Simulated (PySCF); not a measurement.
Compound: C3H12O2Si3.
Numbering: `[CH3:1][C@@H:2]1[CH2:3][SiH2:4][O:5][Si@@H:6]1[O:7][SiH3:8]` (hydrogens: H9, H10, H11 on C1; H12 on C2; H13, H14 on C3; H15, H16 on Si4; H17 on Si6; H18, H19, H20 on Si8)

Computed, not measured: PBE0-D3(BJ)/def2-SVP geometry optimisation, gas phase (PySCF).

(1) Give the optimised bond lengths and angles.

Results:

(1) 
```csv
bond,length (bohr),order
C1–C2,2.891,single
C2–C3,2.928,single
C3–Si4,3.583,single
Si4–O5,3.180,single
O5–Si6,3.167,single
Si6–O7,3.122,single
O7–Si8,3.143,single
C2–Si6,3.586,single
"C1–H9, C1–H10, C1–H11",2.082,single
C2–H12,2.085,single
C3–H13,2.085,single
C3–H14,2.087,single
Si4–H15,2.818,single
Si4–H16,2.823,single
Si6–H17,2.810,single
"Si8–H18, Si8–H19, Si8–H20",2.820,single
```

Bonds in one row agree within 0.02 bohr and their mean is given. Orders are formal, as drawn. A selection of angles:
```csv
angle,degrees
C1–C2–C3,111.9
C1–C2–Si6,110.3
C3–C2–Si6,105.3
C2–C3–Si4,107.3
C3–Si4–O5,99.5
Si4–O5–Si6,115.2
O5–Si6–O7,109.6
C2–Si6–O5,100.9
C2–Si6–O7,112.3
Si6–O7–Si8,139.4
```

Dihedral angles: C1–C2–C3–Si4 -85° (synclinal); C2–C3–Si4–O5 -29° (synperiplanar); C3–Si4–O5–Si6 10° (synperiplanar); Si4–O5–Si6–O7 127° (anticlinal); O5–Si6–O7–Si8 -3° (synperiplanar); C1–C2–Si6–O5 93° (anticlinal).

Of the pairs four or more bonds apart, Si4···H11 is among the closest relative to their van der Waals radii: 3.12 Å, 95 % of the sum of Bondi's values. The 4 O–Si bonds span 1.652 Å (Si6–O7, drawn single) to 1.683 Å (Si4–O5, drawn single), a spread of 0.031 Å. Si8 (oxygen-bound silicon) is tetrahedral (angles from 107.6° to 110.7°). Si6 (oxygen-bound silicon) is distorted tetrahedral (angles from 100.9° to 115.6°). The 5-membered ring C2–C3–Si4–O5–Si6 has internal angles of 99.5° to 115.2°; it is puckered, 0.17 Å rms from its mean plane, widest ring torsion 35°. Si4 (oxygen-bound silicon) is distorted tetrahedral (angles from 99.5° to 114.4°).

Point group: C1 (no symmetry element, even within 0.4 Å). No PBE0-D3(BJ)/def2-SVP frequencies stand behind this structure, so it isn't proved a minimum. The numbers are those of one conformer.

Cost: the PBE0-D3(BJ)/def2-SVP geometry optimisation behind this (20 atoms in its input) took 8.8 min (wall time) on one thread (processor not recorded).
